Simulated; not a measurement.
# CH5F2NSi: structure from calculated spectroscopic constants

These gas-phase data were calculated for one isomer of CH5F2NSi at r2SCAN-D4/def2-SVP (harmonic, unscaled wavenumbers; equilibrium rotational constants with average atomic masses):

- rotational constants: 6.264, 2.902, 2.191 GHz
- all wavenumbers above 1500 cm⁻¹: 3611, 3135, 3076, 3001, 2301, 1503

Candidates:

(1) `CN[SiH](F)F`, a singlet
(2) `NC[SiH](F)F`, a singlet
(3) `C[Si](N)(F)F`, a singlet

Which candidate do the data belong to?

Candidate (1). The band at 2301 cm⁻¹ lies where the Si–H stretch is expected; (3) has no mode between 2000 and 2380 cm⁻¹. 1 mode lies between 3250 and 3800 cm⁻¹, one for each N–H bond, while (2) has 2.

The same quantities for all candidates:

|  | rotational constants (GHz) | wavenumbers above 1500 cm⁻¹ | E above the lowest, r2SCAN-D4/def2-SVP (kcal/mol) |
| --- | --- | --- | --- |
| (1) | 6.264, 2.902, 2.191 | 3611, 3135, 3076, 3001, 2301, 1503 | 21.5 |
| (2) | 5.077, 3.092, 2.567 | 3575, 3489, 3086, 3028, 2270, 1642 | 39.5 |
| (3) | 3.78, 3.625, 3.4 | 3694, 3594, 3160, 3147, 3046, 1538 | 0.0 |

Each candidate is one conformer. Programs: an electronic-structure code.

Run times: 6 timed runs behind this (inputs of 10 atoms) needed 16 to 89 s of wall time each (median 59 s), on 2 threads of Arm Neoverse V2. Launch command: `dft run input.yaml --threads 2 --pin off --max-ram 4350MiB --events-out events.jsonl --progress --plain --runs-dir runs`. The hosts were shared with other jobs. The program was a development build.
